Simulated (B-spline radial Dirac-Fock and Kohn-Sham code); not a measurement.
Method: ΔSCF Dirac-Fock with Breit, self-energy and vacuum polarisation, finite nucleus, configuration average. Computed with a radial B-spline solver. Free neutral atoms.

Q: Order these X-ray lines by photon energy, lowest first.
A. Pb Lα2
B. Pr Lγ1
C. Pa Lη
D. Pb Lβ5
E. Gd Lα2
F. Rn Lβ15

A: E (6025.6 eV), B (6321.8 eV), A (10448.0 eV), D (13016.6 eV), F (14046.2 eV), C (14940.9 eV).
